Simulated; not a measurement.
Results of a calculation; reference values are marked as such.
Am XLIII, configuration [Kr] 4d10 4f7. Code: a radial shooting solver on a logarithmic mesh with Libxc functionals. Model: scalar-relativistic Kohn-Sham, LB94 model potential, spin-polarised, spherical densities, finite nucleus; open shells are filled with parallel spins first (spin-orbit coupling, left out, can overturn this in heavy ions); Fermi nuclear charge, rms radius 5.9048 fm.

Unscreened Slater integrals over Kohn-Sham orbitals (eV). They are taken over the spin-up orbitals. Empty in this configuration: 5s.

| integral | value |
|---|---|
| F0(4f,4f) | 82.567 |
| F2(4f,4f) | 43.917 |
| F4(4f,4f) | 28.704 |
| F6(4f,4f) | 21.015 |
| F0(4f,4d) | 78.766 |
| F2(4f,4d) | 39.245 |
| F4(4f,4d) | 25.475 |
| G1(4f,4d) | 40.553 |
| G3(4f,4d) | 27.870 |
| G5(4f,4d) | 20.443 |
| F0(4f,4p) | 79.245 |
| F2(4f,4p) | 40.042 |
| G2(4f,4p) | 32.066 |
| G4(4f,4p) | 23.443 |
| F0(4f,4s) | 82.154 |
| G3(4f,4s) | 29.500 |
| F0(4f,5s) | 54.877 |
| G3(4f,5s) | 6.0427 |
| F0(4d,4d) | 76.729 |
| F2(4d,4d) | 39.125 |
| F4(4d,4d) | 26.578 |
| F0(4d,4p) | 77.077 |
| F2(4d,4p) | 39.532 |
| G1(4d,4p) | 49.449 |
| G3(4d,4p) | 31.548 |
| F0(4d,4s) | 79.500 |
| G2(4d,4s) | 39.611 |
| F0(4d,5s) | 54.175 |
| G2(4d,5s) | 6.6193 |
| F0(4p,4p) | 77.624 |
| F2(4p,4p) | 40.448 |
| F0(4p,4s) | 80.043 |
| G1(4p,4s) | 53.486 |
| F0(4p,5s) | 54.321 |
| G1(4p,5s) | 5.6866 |
| F0(4s,4s) | 82.820 |
| F0(4s,5s) | 55.075 |
| G0(4s,5s) | 4.0827 |
| F0(5s,5s) | 45.827 |

Derived for the open shells (J is the average intra-shell exchange parameter used in DFT+U). 4f: F4/F2 = 0.654, F6/F2 = 0.479, J = (286 F2 + 195 F4 + 250 F6)/6435 = 3.638 eV.

The run behind this took 0.28 s (wall time) on one thread (processor not recorded).
